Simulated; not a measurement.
Problem. Coulomb parameter of the 5f shell of neutral neptunium in the model configuration [Rn] 5f3.5 6d1.5 7s2, as a second difference U = [E(n + 0.25) + E(n - 0.25) - 2 E(n)] / (0.25)^2 with all orbitals relaxed. "Bare": the charge of the atom changes with n. "Screened": the 6d shell takes up the change at fixed total charge, which measures U(5f,5f) + U(6d,6d) - 2 U(5f,6d). All-electron calculation, Dirac Kohn-Sham, BLYP, spin-unpolarised, spherical densities, point nucleus; open shells are shared between the two j in proportion to 2j + 1. Program: a radial shooting solver on a logarithmic mesh with Libxc functionals. Estimate both.

Solution. U(bare) = 9.775 eV, U(screened by 6d) = 2.400 eV, against the Slater integral F0(5f,5f) = 17.896 eV with frozen orbitals. The step up makes a negative ion, whose loosely bound charge lowers the bare value.

Time and hardware: 5 timed runs behind this took 0.23 to 0.26 s of wall time each (median 0.24 s), on one thread (processor not recorded).
